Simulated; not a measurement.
An input meant for Mn(SH)2 (MnH₂S₂) (charge 0, sextet).

```yaml
crystal:
  periodic: [false, false, false]
  atoms:
    - {symbol: Mn, position_ang: [0.317671, -0.267304, -0.085382]}
    - {symbol: S, position_ang: [0.055774, -0.563259, 2.278003]}
    - {symbol: H, position_ang: [0.614194, 0.680640, 2.427236]}
    - {symbol: S, position_ang: [0.256521, -0.333085, -2.204177]}
    - {symbol: H, position_ang: [-0.925360, 0.176181, -2.137143]}
basis:
  gaussian: {orbitals: def2-mTZVPP, nuclear_model: gaussian}
magnetization: {spin_polarized: true, initial_magnetization: 5}
hamiltonian: {xc: {name: B3LYP}}
scf: {lower_state_search: off}
relax: {f_tol: 0.001, max_steps: 3}
output: {forces: true}
```

```sh
$ dft run in.yaml --threads 2 --pin off --events-out ev --progress --plain --max-ram 4352MiB
```

Question: Predict how the program answers.

Answer: The SCF steps converged, but the relaxation ran out of steps. The relaxation is allowed too few steps for its threshold.
```
Functional definition: B3LYP
995 factors; integrals over basis functions are off by at most 3.2e-4 eV
mean field evaluation 1: about -53017.4861 eV, gradient 5.6e1 eV
mean field evaluation 2: about -52862.9346 eV, gradient 1.9e2 eV
mean field evaluation 4: about -53025.4433 eV, gradient 2.2e1 eV
mean field evaluation 8: about -53027.7936 eV, gradient 2.2e-1 eV
mean field evaluation 16: about -53027.8107 eV, gradient 2.0e-4 eV
mean field -53027.81068923 eV, -1948.7360992883 hartree, gradient 2.6e-6 eV, S^2 8.768131; 0 other end points of the search recorded, 0 dependent functions left out
reference -53027.81092195 eV, -1948.7361078403 hartree; 32, 27 occupied and 65, 70 virtual orbitals, 995 factors
relax step   1: F+E_penalty+E_count = -53027.81068923 eV  Δ(F+E_penalty+E_count) = +0.000e0 eV  max|allowed force component| = 3.440e0 eV/Å  Δτ_max = 0.0000 Å  (19 SCF iters, accepted)
995 factors; integrals over basis functions are off by at most 3.3e-4 eV
mean field -53028.14905588 eV, -1948.7485340334 hartree, gradient 5.8e-6 eV, S^2 8.768243; 0 other end points of the search recorded, 0 dependent functions left out
reference -53028.14928864 eV, -1948.7485425869 hartree; 32, 27 occupied and 65, 70 virtual orbitals, 995 factors
relax step   2: F+E_penalty+E_count = -53028.14905588 eV  Δ(F+E_penalty+E_count) = -3.384e-1 eV  max|allowed force component| = 5.957e-1 eV/Å  Δτ_max = 0.1941 Å  (20 SCF iters, accepted)
995 factors; integrals over basis functions are off by at most 3.3e-4 eV
mean field evaluation 32: about -53028.1710 eV, gradient 1.0e-1 eV
mean field -53028.17113973 eV, -1948.7493455997 hartree, gradient 2.7e-6 eV, S^2 8.768314; 0 other end points of the search recorded, 0 dependent functions left out
reference -53028.17137265 eV, -1948.7493541595 hartree; 32, 27 occupied and 65, 70 virtual orbitals, 995 factors
relax step   3: F+E_penalty+E_count = -53028.17113973 eV  Δ(F+E_penalty+E_count) = -2.208e-2 eV  max|allowed force component| = 1.585e-1 eV/Å  Δτ_max = 0.0529 Å  (20 SCF iters, accepted)
Error: geometry relaxation did not converge after 3 steps: max|allowed force component| = 1.59e-1 eV/Å (threshold 1.0e-3). Raise `relax.max_steps` over both its present limit and 3, loosen `relax.f_tol`, or start from a geometry closer to equilibrium. Where this run's directory can be resumed (`checkpoint.write`), a resume goes on for up to `relax.max_steps` more
```

Run time: the run behind this (5 atoms in its input) lasted 5.5 s of wall time on 2 threads of Intel Xeon 6975P-C. The host was shared with other jobs. The program was a development build.
